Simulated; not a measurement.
All-electron atom: the nobelium ion No40+ in [Kr] 4d10 4f14 5s2.

Method: Dirac Kohn-Sham, PBE, spin-unpolarised, spherical densities, finite nucleus; Fermi nuclear charge, rms radius 5.9 fm (estimated from 0.836 A^(1/3) + 0.57 fm); computed with a radial shooting solver on a logarithmic mesh with Libxc functionals.

Energy parts (hartree):
total: -35935.1282
kinetic: 47142.8079
electron-nucleus: -92269.7694
Hartree: 9717.3450
exchange-correlation: -525.5117

Orbitals (lengths in bohr, moments of r in powers of bohr):
[
 {"orbital": "1s1/2", "occ.": "2", "eigenvalue (hartree)": "-5545.961", "<1/r>": "149.4", "small-component weight": "1.63e-01"},
 {"orbital": "2s1/2", "occ.": "2", "eigenvalue (hartree)": "-1120.886", "<1/r>": "38.81", "small-component weight": "3.93e-02"},
 {"orbital": "2p1/2", "occ.": "2", "eigenvalue (hartree)": "-1088.524", "<1/r>": "38.93", "small-component weight": "3.96e-02"},
 {"orbital": "2p3/2", "occ.": "4", "eigenvalue (hartree)": "-849.9338", "<1/r>": "25.73", "small-component weight": "3.18e-02"},
 {"orbital": "3s1/2", "occ.": "2", "eigenvalue (hartree)": "-329.1889", "<1/r>": "13.94", "small-component weight": "1.37e-02"},
 {"orbital": "3p1/2", "occ.": "2", "eigenvalue (hartree)": "-313.9810", "<1/r>": "13.89", "small-component weight": "1.37e-02"},
 {"orbital": "3p3/2", "occ.": "4", "eigenvalue (hartree)": "-257.2857", "<1/r>": "10.37", "small-component weight": "1.14e-02"},
 {"orbital": "3d3/2", "occ.": "4", "eigenvalue (hartree)": "-233.4672", "<1/r>": "10.28", "small-component weight": "1.13e-02"},
 {"orbital": "3d5/2", "occ.": "6", "eigenvalue (hartree)": "-222.7148", "<1/r>": "9.653", "small-component weight": "1.08e-02"},
 {"orbital": "4s1/2", "occ.": "2", "eigenvalue (hartree)": "-123.8423", "<1/r>": "6.046", "small-component weight": "5.29e-03"},
 {"orbital": "4p1/2", "occ.": "2", "eigenvalue (hartree)": "-116.6693", "<1/r>": "5.951", "small-component weight": "5.20e-03"},
 {"orbital": "4p3/2", "occ.": "4", "eigenvalue (hartree)": "-100.6950", "<1/r>": "4.757", "small-component weight": "4.35e-03"},
 {"orbital": "4d3/2", "occ.": "4", "eigenvalue (hartree)": "-89.41633", "<1/r>": "4.599", "small-component weight": "4.15e-03"},
 {"orbital": "4d5/2", "occ.": "6", "eigenvalue (hartree)": "-86.55315", "<1/r>": "4.382", "small-component weight": "3.96e-03"},
 {"orbital": "4f5/2", "occ.": "6", "eigenvalue (hartree)": "-71.81185", "<1/r>": "4.173", "small-component weight": "3.63e-03"},
 {"orbital": "4f7/2", "occ.": "8", "eigenvalue (hartree)": "-70.97852", "<1/r>": "4.092", "small-component weight": "3.56e-03"},
 {"orbital": "5s1/2", "occ.": "2", "eigenvalue (hartree)": "-61.86120", "<1/r>": "3.035", "small-component weight": "2.27e-03"}
]

The highest occupied level is 5s1/2 at -1683.3 eV. The electron density at the nucleus is 1.45e+07 e/bohr^3. Summed over all electrons, <r^2> = 3.947 bohr^2, which gives a Langevin (diamagnetic) susceptibility term of -3.13 x 10^-6 cm^3/mol. For comparison, the ionisation energy in NIST's Atomic Spectra Database is 1680 eV (theoretical). In exact Kohn-Sham theory the highest level is minus the ionisation energy, but local and semilocal functionals leave it too shallow, through self-interaction and a potential that decays too fast; potentials with the right tail come closer. The density falls to 0.001 e/bohr^3 at r = 1.10 bohr.

The calculation behind this needed 0.12 s on one thread (processor not recorded).
